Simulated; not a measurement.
Values are calculated unless marked as measured or tabulated.
Coulomb parameter of the 5f shell of the protactinium ion Pa2+ in the model configuration [Rn] 5f1.5 6d1.5, as a second difference U = [E(n + 1) + E(n - 1) - 2 E(n)] / (1)^2 with all orbitals relaxed. "Bare": the charge of the atom changes with n. "Screened": the 6d shell takes up the change at fixed total charge, which measures U(5f,5f) + U(6d,6d) - 2 U(5f,6d). Code: a radial shooting solver on a logarithmic mesh with Libxc functionals. Model: scalar-relativistic Kohn-Sham, r2SCAN, spin-unpolarised, spherical densities, finite nucleus; meta-GGA in the generalised Kohn-Sham scheme; Fermi nuclear charge, rms radius 5.6995 fm.

case,configuration,E - E(n) (eV)
start,[Rn] 5f1.5 6d1.5,0.000
bare +1,[Rn] 5f2.5 6d1.5,-10.624
bare -1,[Rn] 5f0.5 6d1.5,22.402
screened +1,[Rn] 5f2.5 6d0.5,-1.025
screened -1,[Rn] 5f0.5 6d2.5,2.894

U(bare) = 11.778 eV, U(screened by 6d) = 1.868 eV, against the Slater integral F0(5f,5f) = 16.630 eV with frozen orbitals.

Time and hardware: 5 timed runs behind this needed 0.2 to 0.23 s of wall time each (median 0.22 s), on one thread (processor not recorded).
